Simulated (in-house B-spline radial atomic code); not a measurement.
Po⁵⁺. Computed with a B-spline radial atomic code. Model: all-electron spherical atom, spin shells full or empty, radial basis limit, no spin-orbit coupling, Breit or QED, empty-state partial waves extrapolated as (l+1/2)^-4, RPA, G0W0 and static COHSEX of the highest shell as one setting changes (uncorrelated shells keep exact exchange).

In a row where one electron alone is correlated, RPA and GW hold only self-correlation.

Without the two-electron picture change, core correlation of heavy ions comes too large.

Given: element Po; charge 5; filled core Xe; hamiltonian one-electron scalar X2C; mean-field start Hartree-Fock; highest l of empty states 9; nuclear rms radius 5.5628 fm; highest mean-field shell 6s up.

Shell: 4f 7 7, 5d 5 5, 6s 1 0 (electrons up and down).

```csv
lowest nl shells left uncorrelated,RPA correlation energy (hartree),G0W0 level (eV),G0W0 minus most complete (meV),COHSEX level (eV)
0,-6.7981,-71.42,0,-72.916
1,-6.5458,-71.42,0.2,-72.915
2,-6.3307,-71.421,-1.1,-72.919
3,-5.7103,-71.42,0.4,-72.915
4,?,?,?,?
5,?,?,?,?
6,-3.8869,-71.409,10.7,-72.902
7,-3.7046,-71.438,-17.6,-72.964
8,-3.1586,-71.438,-18.1,-72.97
9,-2.242,-71.398,22.4,-72.907
10,-0.96994,-71.217,203,-72.633
11,-0.84923,-71.263,157.3,-72.721
12,-0.49866,-71.18,240.2,-72.588
13,-0.011202,-69.895,1525,-70.497
```

What follows for lowest nl shells left uncorrelated = 4?

RPA correlation energy -5.5127 hartree; G0W0 level -71.425 eV; G0W0 minus most complete -5.2 meV; COHSEX level -72.928 eV.

What follows for lowest nl shells left uncorrelated = 5?

RPA correlation energy -4.9015 hartree; G0W0 level -71.423 eV; G0W0 minus most complete -3.2 meV; COHSEX level -72.926 eV.

Time and hardware: 14 timed runs behind this took 2.3 to 22 s of wall time each (median 12 s), on one thread of Arm Neoverse N1. The hosts were shared, so the times are rough.
